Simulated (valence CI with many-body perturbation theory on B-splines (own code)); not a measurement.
## E1 line list for Es92+

Method: configuration interaction combined with many-body perturbation theory (CI+MBPT): five valence electrons over a frozen Dirac-Fock core [He], a basis of 11 s, 11 p, 10 d, 8 f, 5 g, 2 h functions for each j, with the one-electron correlation potential Σ1, the two-electron term Σ2, the three-electron term Σ3, Breit, model QED; selected CI, second order for the rest, scaled by the run's own slope (own B-spline code, finite nucleus).

No measured spectrum was set against this ion. As an estimate, large intervals hold to a few tenths of a per cent, small ones and those within an open d or f shell to about a per cent. Among the levels kept, up to 7900 cm⁻¹ of a level comes from second order outside the variational space, and about a tenth of that is noise between levels of different J, which matters for small intervals.

Lines 51 to 100 of 600 in falling wavelength, among levels below 229930 × 10³ cm⁻¹, chosen from the strongest by gf and those to the six lowest levels. Wavelengths and rates use the calculated energies. Electric multipoles are in the length gauge, E1 and E2 with the static RPA response of the core. Weak lines are less certain than strong ones. Lines between different terms over intervals too small for the method are left out, as are lines whose strength nearly cancels. Where a level lies close to another of its J and parity, the split of strength between their lines is uncertain. The highest levels of a list are the least certain.

Levels are named by their leading jj configuration (3d3/2^4 stands for four electrons in 3d with j = 3/2), which in mixed levels can hold well under half, so a name can repeat and another be missing. Letters in brackets count levels of one name in rising energy.

```csv
λ vac (Å),Upper,Lower,A (s⁻¹),log gf,Branch %
25.30,(2s^2 2p1/2 2p3/2 3d5/2) J=3/2 [b],(2s^2 2p1/2 2p3/2 3p3/2) J=1/2 [b],2.54e+11,-1.01,0.0
25.15,(2s^2 2p1/2 2p3/2 3d5/2) J=1/2,(2s^2 2p1/2 2p3/2 3p3/2) J=1/2 [b],2.69e+11,-1.29,0.0
25.14,(2s^2 2p1/2 2p3/2 3d5/2) J=5/2 [a],(2s^2 2p1/2 2p3/2 3p3/2) J=3/2 [b],7.47e+10,-1.37,0.0
25.08,(2s^2 2p1/2 2p3/2 3d5/2) J=3/2 [a],(2s^2 2p1/2 2p3/2 3p3/2) J=3/2 [b],1.58e+11,-1.22,0.0
24.98,(2s 2p1/2^2 2p3/2 3d5/2) J=7/2 [a],(2s^2 2p1/2 2p3/2 3d5/2) J=5/2 [b],1.75e+11,-0.88,0.0
24.95,(2s 2p1/2^2 2p3/2 3p3/2) J=7/2,(2s^2 2p1/2 2p3/2 3p3/2) J=5/2 [a],6.09e+10,-1.34,0.2
24.54,(2s^2 2p1/2 2p3/2 3d5/2) J=5/2 [b],(2s^2 2p1/2 2p3/2 3p3/2) J=5/2 [b],9.04e+10,-1.31,0.0
24.52,(2s 2p1/2^2 2p3/2 3d5/2) J=3/2 [b],(2s 2p1/2^2 2p3/2 3p3/2) J=1/2 [b],4.43e+11,-0.80,0.0
24.39,(2s 2p1/2^2 2p3/2 3d5/2) J=5/2 [a],(2s 2p1/2^2 2p3/2 3p3/2) J=5/2 [a],1.13e+11,-1.22,0.0
24.38,(2s 2p1/2^2 2p3/2 3d5/2) J=5/2 [b],(2s 2p1/2^2 2p3/2 3p3/2) J=3/2 [b],5.26e+11,-0.55,0.0
24.35,(2s 2p1/2^2 2p3/2 3d5/2) J=5/2 [a],(2s^2 2p1/2 2p3/2 3d5/2) J=3/2 [a],1.54e+11,-1.09,0.0
24.29,(2s 2p1/2^2 2p3/2 3d5/2) J=5/2 [a],(2s^2 2p1/2 2p3/2 3d5/2) J=5/2 [a],8.76e+10,-1.33,0.0
24.23,(2s 2p1/2^2 2p3/2 3d5/2) J=3/2 [a],(2s 2p1/2^2 2p3/2 3p3/2) J=1/2 [a],2.21e+11,-1.11,0.0
24.21,(2s^2 2p1/2 2p3/2 3d5/2) J=7/2 [b],(2s^2 2p1/2 2p3/2 3p3/2) J=5/2 [b],4.96e+11,-0.46,0.0
24.20,(2s^2 2p1/2 2p3/2 3d5/2) J=5/2 [b],(2s^2 2p1/2 2p3/2 3p3/2) J=3/2 [b],2.56e+11,-0.87,0.0
24.15,(2s 2p1/2^2 2p3/2 3d5/2) J=7/2 [a],(2s 2p1/2^2 2p3/2 3p3/2) J=5/2 [a],2.33e+11,-0.79,0.0
24.13,(2s 2p1/2^2 2p3/2 3d5/2) J=3/2 [b],(2s 2p1/2^2 2p3/2 3p3/2) J=3/2 [b],1.51e+11,-1.28,0.0
24.04,(2s^2 2p1/2^2 3d5/2) J=5/2,(2s^2 2p1/2^2 3p3/2) J=3/2,6.39e+11,-0.48,0.0
24.03,(2s 2p1/2^2 2p3/2 3d5/2) J=7/2 [b],(2s 2p1/2^2 2p3/2 3p3/2) J=5/2 [b],6.49e+11,-0.35,0.0
23.80,(2s 2p1/2^2 2p3/2 3d5/2) J=9/2,(2s 2p1/2^2 2p3/2 3p3/2) J=7/2,2.91e+11,-0.61,18.5
23.79,(2s^2 2p1/2 2p3/2 3d5/2) J=9/2,(2s^2 2p1/2 2p3/2 3p3/2) J=7/2,6.54e+11,-0.26,36.8
23.47,(2s^2 2p1/2 2p3/2 3d5/2) J=7/2 [a],(2s^2 2p1/2 2p3/2 3p3/2) J=5/2 [a],6.57e+11,-0.36,0.3
23.46,(2s^2 2p1/2^2 4d5/2) J=5/2,(2s^2 2p1/2 2p3/2 3p3/2) J=3/2 [b],1.31e+11,-1.19,0.0
23.31,(2s 2p1/2^2 2p3/2 3d5/2) J=5/2 [a],(2s 2p1/2^2 2p3/2 3p3/2) J=3/2 [a],2.56e+11,-0.90,0.0
23.23,(2s^2 2p1/2 2p3/2 3d5/2) J=5/2 [a],(2s^2 2p1/2 2p3/2 3p3/2) J=3/2 [a],3.86e+11,-0.73,0.0
23.11,(2s 2p1/2^2 2p3/2 3d5/2) J=5/2 [b],(2s 2p1/2^2 2p3/2 3p3/2) J=5/2 [b],1.14e+11,-1.26,0.0
23.02,(2s 2p1/2^2 2p3/2 3d5/2) J=1/2,(2s 2p1/2^2 2p3/2 3p3/2) J=1/2 [a],5.33e+11,-1.07,0.0
22.99,(2s^2 2p1/2 2p3/2 3d5/2) J=3/2 [a],(2s^2 2p1/2 2p3/2 3p3/2) J=1/2 [a],4.50e+11,-0.85,0.0
22.73,(2s 2p1/2^2 2p3/2^2) J=5/2,(2s^2 2p1/2 2p3/2^2) J=5/2,4.33e+10,-1.70,0.1
22.49,(2s 2p1/2^2 2p3/2 3d5/2) J=3/2 [a],(2s 2p1/2^2 2p3/2 3p3/2) J=3/2 [a],3.96e+11,-0.92,0.0
22.24,(2s^2 2p1/2 2p3/2 3d5/2) J=7/2 [b],(2s^2 2p1/2 2p3/2 3p3/2) J=7/2,1.72e+11,-0.99,0.0
22.08,(2s 2p1/2^2 2p3/2 3d5/2) J=7/2 [a],(2s 2p1/2^2 2p3/2 3p3/2) J=7/2,1.45e+11,-1.07,0.0
21.98,(2s 2p1/2^2 2p3/2^2) J=5/2,(2s^2 2p1/2 2p3/2^2) J=3/2,5.70e+10,-1.61,0.1
21.50,(2s^2 2p1/2 2p3/2 3d5/2) J=3/2 [b],(2s^2 2p1/2 2p3/2 3p3/2) J=3/2 [a],3.82e+11,-0.98,0.0
19.99,(2s 2p1/2^2 2p3/2^2) J=1/2,(2s^2 2p1/2 2p3/2^2) J=1/2,1.39e+11,-1.78,0.1
19.39,(2s 2p1/2^2 2p3/2 3d5/2) J=7/2 [b],(2s^2 2p1/2 2p3/2 3d5/2) J=9/2,9.80e+10,-1.35,0.0
17.59,(2p1/2^2 2p3/2^2 3p1/2) J=5/2,(2s 2p1/2 2p3/2^2 3p1/2) J=7/2,2.32e+11,-1.19,0.0
17.42,(2s 2p1/2^2 2p3/2^2) J=3/2,(2s^2 2p1/2 2p3/2^2) J=5/2,1.67e+11,-1.52,0.0
17.33,(2p1/2^2 2p3/2^2 3s) J=5/2,(2s 2p1/2 2p3/2^2 3s) J=7/2,1.81e+11,-1.31,0.0
16.97,(2s 2p1/2^2 2p3/2^2) J=3/2,(2s^2 2p1/2 2p3/2^2) J=3/2,4.67e+10,-2.09,0.0
16.73,(2p1/2^2 2p3/2^3) J=3/2,(2s 2p1/2 2p3/2^3) J=5/2,2.84e+11,-1.32,0.0
16.48,(2s^2 2p1/2^2 4d3/2) J=3/2,(2s^2 2p1/2^2 4p1/2) J=1/2,6.66e+12,0.04,0.9
16.08,(2s^2 2p1/2^2 4p3/2) J=3/2,(2s^2 2p1/2^2 4s) J=1/2,8.20e+12,0.10,4.9
9.581,(2s^2 2p1/2^2 6p1/2) J=1/2,(2s^2 2p1/2^2 5d3/2) J=3/2,2.21e+13,-0.22,9.6
9.554,(2s^2 2p1/2^2 6s) J=1/2,(2s^2 2p1/2^2 5p3/2) J=3/2,3.56e+13,-0.01,12.4
8.801,(2s^2 2p1/2^2 6p3/2) J=3/2,(2s^2 2p1/2^2 5d5/2) J=5/2,1.05e+13,-0.31,10.2
8.791,(2s^2 2p1/2^2 6d3/2) J=3/2,(2s^2 2p1/2^2 5f5/2) J=5/2,4.85e+12,-0.65,1.6
8.717,(2s^2 2p1/2^2 6d5/2) J=5/2,(2s^2 2p1/2^2 5f7/2) J=7/2,3.70e+12,-0.60,0.6
8.686,(2s^2 2p1/2^2 6f5/2) J=5/2,(2s^2 2p1/2^2 5g7/2) J=7/2,1.12e+12,-1.12,0.3
8.686,(2s^2 2p1/2^2 6f7/2) J=7/2,(2s^2 2p1/2^2 5g9/2) J=9/2,9.79e+11,-1.05,0.3
```

Q: How does gf follow from A for the line at 16.48 Å?

A: gf = 1.4992 × (2J+1)_upper × A / σ², with σ = 6066326 cm⁻¹ and 2J+1 = 4: gf = 1.08.

Run time: a run of the calculation behind this took 73 s of wall time on one thread of AMD EPYC 9B45 (Zen 5). The host was shared with other jobs.
